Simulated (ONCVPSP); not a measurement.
**Configuration tests for Be (Z = 4) (ONCV)**

```json
{
  "Element": "Be (Z = 4)",
  "Generator": "ONCVPSP 4.0.1",
  "Type": "optimised norm-conserving Vanderbilt (ONCV)",
  "Functional": "PBE",
  "Relativity": "non-relativistic",
  "Frozen core": "[He]",
  "Valence charge": "2",
  "Reference configuration": "2s0.5 (charge +1.5)",
  "Partial waves": "2s: rc 1.55 bohr, ncon 4, nbas 8, qcut 3.4 1/bohr, 3 projectors, debl 1 Ha; p scattering state at 0.07 Ha: rc 1.20 bohr, ncon 4, nbas 8, qcut 6.6 1/bohr, 2 projectors, debl 2.3 Ha",
  "Local potential": "polynomial inside 0.75 bohr (lpopt 5, dvloc0 0 Ha)",
  "Core correction": "none"
}
```

In the p channel the program set the typed energies aside and used 0.050, 2.350 Ha.

Energies are relative to the spin-unpolarised reference configuration 2s0.5; without spin polarisation the order of configurations can differ from experiment. Not all tests gave a result: 1 of 4 tests not solved or not reliable.

| valence configuration | charge | ΔE all-electron (eV) | error AE − PS (meV) |
| --- | --- | --- | --- |
| 2s2 | 0 | -17.479 | +72 |
| 2s1 | +1 | -7.930 | +23 |
| 2s1.5 | +0.5 | -13.718 | +53 |

Note: ghosts flagged at negative energy: s at -98.8 eV; GHOST(+) flags only above 600 eV. A true bound ghost makes a file unfit for plane-wave use.

The ONCVPSP run behind this took 2.5 s of wall time on one thread (processor not recorded).
